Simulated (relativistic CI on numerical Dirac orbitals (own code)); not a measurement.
## Line list: Forbidden lines, Bh XX

Computed by Dirac-Coulomb-Breit CI, separate exchange-only KLI orbitals for each configuration, model QED (radiative potential, 1s self-energy scaled to tabulated hydrogen-like ionisation energies), unscaled Slater integrals (own radial code, finite nucleus).

Configurations in the expansion (outside the closed core [Xe] 4f14 5d10): 5f⁸6s², 5f⁶6s²6p², 5f¹⁰, 5f⁹6s, 5f⁸6s6p, 5f⁷6s²7s, 5f⁹7s, 5f⁶6s²7s². The list is cut by size and lacks configurations that can hold low levels.

```csv
λ vac (nm),Lower,Upper,Type,A (s⁻¹),E lower (eV),E upper (eV)
130.02,5f⁸6s² ⁷F6 [1],5f⁸6s² ⁵H7 [33],M1,5.38e+01,0.0000,9.5358
132.16,5f⁸6s² ⁷F6 [1],5f⁸6s² ⁵G6 [32],M1,4.90e+01,0.0000,9.3816
139.76,5f⁸6s² ⁷F6 [1],5f⁸6s² ³H5 [29],M1,3.70e+01,0.0000,8.8714
147.18,5f⁸6s² ⁷F6 [1],5f⁸6s² ³H6 [24],M1,2.94e+02,0.0000,8.4237
151.55,5f⁸6s² ⁷F6 [1],5f⁸6s² ³I7 [23],M1,4.09e+01,0.0000,8.1809
159.75,5f⁸6s² ⁵D4 [2],5f⁸6s² ⁵D3 [27],M1,1.37e+02,0.9286,8.6896
165.14,5f⁸6s² ⁷F6 [1],5f⁸6s² ⁵G5 [21],M1,6.87e+02,0.0000,7.5077
187.29,5f⁸6s² ⁷F6 [1],5f⁸6s² ⁵H5 [13],M1,6.03e+02,0.0000,6.6201
188.45,5f⁸6s² ⁵D4 [2],5f⁸6s² ⁵G5 [21],M1,3.87e+02,0.9286,7.5077
196.84,5f⁸6s² ⁵D2 [3],5f⁸6s² ⁵P2 [28],M1,2.26e+02,2.5609,8.8597
201.76,5f⁸6s² ⁷F5 [4],5f⁸6s² ³H5 [29],M1,9.13e+02,2.7264,8.8714
202.30,5f⁸6s² ⁵D2 [3],5f⁸6s² ⁵D3 [27],M1,1.85e+02,2.5609,8.6896
203.04,5f⁸6s² ⁵D4 [2],5f⁸6s² ⁵G3 [17],M1,3.50e+02,0.9286,7.0351
204.40,5f⁸6s² ⁷F6 [1],5f⁸6s² ³I7 [12],M1,2.92e+02,0.0000,6.0657
211.74,5f⁸6s² ⁵D4 [2],5f⁸6s² ⁷F4 [15],M1,8.14e+01,0.9286,6.7842
217.62,5f⁸6s² ⁷F5 [4],5f⁸6s² ³H6 [24],M1,6.18e+01,2.7264,8.4237
229.16,5f⁸6s² ⁷F6 [7],5f⁸6s² ⁵H7 [33],M1,1.13e+02,4.1255,9.5358
235.88,5f⁸6s² ⁷F6 [7],5f⁸6s² ⁵G6 [32],M1,1.25e+02,4.1255,9.3816
239.96,5f⁸6s² ⁵D2 [3],5f⁸6s² ⁵G2 [22],M1,2.45e+02,2.5609,7.7278
261.25,5f⁸6s² ⁷F6 [7],5f⁸6s² ³H5 [29],M1,4.15e+02,4.1255,8.8714
264.37,5f⁸6s² ⁵D2 [3],5f⁸6s² ⁷F2 [19],M1,1.41e+02,2.5609,7.2506
277.11,5f⁸6s² ⁵D2 [3],5f⁸6s² ⁵G3 [17],M1,1.41e+02,2.5609,7.0351
278.96,5f⁸6s² ⁵D4 [2],5f⁸6s² ⁷F4 [10],M1,8.47e+02,0.9286,5.3731
287.35,5f⁸6s² ⁷F1 [8],5f⁸6s² ⁷F0 [25],M1,2.47e+03,4.2613,8.5760
288.45,5f⁸6s² ⁷F6 [7],5f⁸6s² ³H6 [24],M1,1.35e+03,4.1255,8.4237
290.34,5f⁸6s² ⁷F3 [6],5f⁸6s² ⁵G2 [22],M1,5.34e+02,3.4574,7.7278
300.53,5f⁸6s² ⁷F6 [1],5f⁸6s² ⁷F6 [7],M1,9.86e+02,0.0000,4.1255
305.54,5f⁸6s² ⁷F5 [4],5f⁸6s² ⁷F4 [15],M1,1.58e+03,2.7264,6.7842
306.48,5f⁶6s²6p² ⁵D0 [5],5f⁶6s²6p² ⁷F1 [16],M1,1.04e+03,2.8459,6.8914
318.42,5f⁸6s² ⁷F5 [4],5f⁸6s² ⁵H5 [13],M1,2.05e+02,2.7264,6.6201
326.86,5f⁸6s² ⁷F3 [6],5f⁸6s² ⁷F2 [19],M1,1.07e+03,3.4574,7.2506
346.56,5f⁸6s² ⁷F3 [6],5f⁸6s² ⁵G3 [17],M1,1.71e+02,3.4574,7.0351
354.42,5f⁸6s² ⁷F4 [10],5f⁸6s² ³H5 [29],M1,1.26e+02,5.3731,8.8714
357.29,5f⁸6s² ³I7 [12],5f⁸6s² ⁵H7 [33],M1,4.33e+02,6.0657,9.5358
372.69,5f⁸6s² ⁷F3 [6],5f⁸6s² ⁷F4 [15],M1,2.61e+02,3.4574,6.7842
376.56,5f⁸6s² ⁷F6 [7],5f⁸6s² ³H6 [20],M1,2.64e+02,4.1255,7.4180
414.75,5f⁸6s² ⁷F1 [8],5f⁸6s² ⁷F2 [19],M1,4.10e+02,4.2613,7.2506
450.15,5f⁸6s² ³K8 [14],5f⁸6s² ⁵H7 [33],M1,1.69e+02,6.7815,9.5358
454.76,5f⁸6s² ⁷F6 [1],5f⁸6s² ⁷F5 [4],M1,3.72e+02,0.0000,2.7264
490.29,5f⁸6s² ⁵D4 [2],5f⁸6s² ⁷F3 [6],M1,4.41e+02,0.9286,3.4574
497.02,5f⁸6s² ⁷F6 [7],5f⁸6s² ⁵H5 [13],M1,9.72e+01,4.1255,6.6201
537.98,5f⁶6s²6p² ⁷F1 [16],5f⁶6s²6p² ⁷F2 [30],M1,2.49e+02,6.8914,9.1960
639.04,5f⁸6s² ⁷F6 [7],5f⁸6s² ³I7 [12],M1,6.32e+01,4.1255,6.0657
689.67,5f⁸6s² ⁵D4 [2],5f⁸6s² ⁷F5 [4],M1,6.48e+01,0.9286,2.7264
729.14,5f⁸6s² ⁵D2 [3],5f⁸6s² ⁷F1 [8],M1,2.20e+02,2.5609,4.2613
```

Terms are leading LS components. Brackets give the number of a level in order of energy, since labels repeat. The list gives strong lines, with weight on those to low levels, among the lowest 400 of 9742 levels, so that lines to higher ones, which can be the strongest, are missing. Levels whose partners in the same complex of configurations lie outside the list can be far off, and so can their lines. Rates are taken at the computed energies, electric ones in the length gauge.

At this charge transitions that keep the count of f electrons are usually good to a few per cent. Terms inside the open d or f shell come out 10 to 20 % too wide with unscaled integrals. Levels that differ in their count of f electrons can be misplaced by several ten thousand cm⁻¹, since the correlation energy of f electrons is missing or only estimated; rates across such gaps can be off by orders of magnitude.

LS names give the leading component of a level, which can be under half, so a name can repeat, a term be missing and a line seem to break the LS rules.

The calculation behind this took 19 s of wall time on one thread (processor not recorded).
